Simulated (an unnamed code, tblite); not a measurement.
Ion pair family: gap (eV) at several levels, gas phase, relaxed structures; the unnamed code, xTB through tblite. Core potentials for I, Sb, Te in the def2 sets, no spin–orbit coupling. A dash marks a value that wasn't run or was left out as unsound. The structures are stationary points that may keep the symmetry of their start. Remarks come from the PBE and PBE0 runs and from stability tests at other levels; not every state was tested.

```csv
species,state,geometry,GFN1-xTB,GFN2-xTB,PBE-D4/def2-SVP,PBE-D4/def2-TZVP,r2SCAN-D4/def2-TZVP,PBE0-D4/def2-SVP,remarks
dimethylphenylsulfonium hydroxide (C8H12OS),singlet,PBE-D4/def2-SVP,3.59,3.32,3.22,3.51,3.99,5.63,–
diphenyliodonium dicyanamide (C14H10IN3),singlet,PBE-D4/def2-SVP,0.27,0.64,0.95,1.16,1.46,2.79,restricted SCF unstable in HF
S-phenylthianthrenium trifluoroacetate (C20H13F3O2S2),singlet,r2SCAN-D4/def2-SVP,2.63,2.76,2.36,2.62,3.02,4.76,–
triphenyltelluronium hexafluoroantimonate (C18H15F6SbTe),singlet,PBE-D4/def2-SVP,1.91,4.05,3.94,3.76,4.15,5.78,–
(4-phenylthiophenyl)diphenylsulfonium hexafluorophosphate (C24H19F6PS2),singlet,PBE-D4/def2-SVP,2.86,2.69,3.17,3.11,–,4.97,–
tetramethylammonium chloride (C4H12ClN),singlet,PBE-D4/def2-SVP,6.16,5.93,3.47,3.58,4.41,5.62,–
```

Task: Estimate the rows for triphenyltelluronium bromide (C18H15BrTe) (singlet, PBE-D4/def2-SVP geometry); naphthyltetrahydrothiophenium nonaflate (C22H23F9O4S2) (singlet, r2SCAN-D4/def2-SVP geometry); 1-ethyl-3-methylimidazolium iodide (C6H11IN2) (singlet, PBE-D4/def2-SVP geometry).

Result: 
```
                                               species    state            geometry  GFN1-xTB  GFN2-xTB  PBE-D4/def2-SVP  PBE-D4/def2-TZVP  r2SCAN-D4/def2-TZVP  PBE0-D4/def2-SVP
             triphenyltelluronium bromide (C18H15BrTe)  singlet     PBE-D4/def2-SVP      1.93      2.73             2.81              2.92                 3.24              4.65
naphthyltetrahydrothiophenium nonaflate (C22H23F9O4S2)  singlet  r2SCAN-D4/def2-SVP      2.75      2.72             2.40                 –                    –              4.59
         1-ethyl-3-methylimidazolium iodide (C6H11IN2)  singlet     PBE-D4/def2-SVP      1.53      1.71             2.61              2.71                 3.05              4.43
```

Over the 7 species that have every level, the mean is 2.57 at GFN1-xTB, 3.02 at GFN2-xTB, 2.77 at PBE-D4/def2-SVP, 2.89 at PBE-D4/def2-TZVP, 3.33 at r2SCAN-D4/def2-TZVP, 4.81 at PBE0-D4/def2-SVP. Orbital gaps grow with the share of exact exchange and aren't one observable across functionals.

Time and hardware: r2SCAN-D4/def2-SVP relaxation in the unnamed code (2 runs, 40 to 60 atoms), 41 s to 4.7 min each on one NVIDIA H100 GPU, with 2 threads. The hosts and some GPUs were shared, and the unnamed code was a development build.
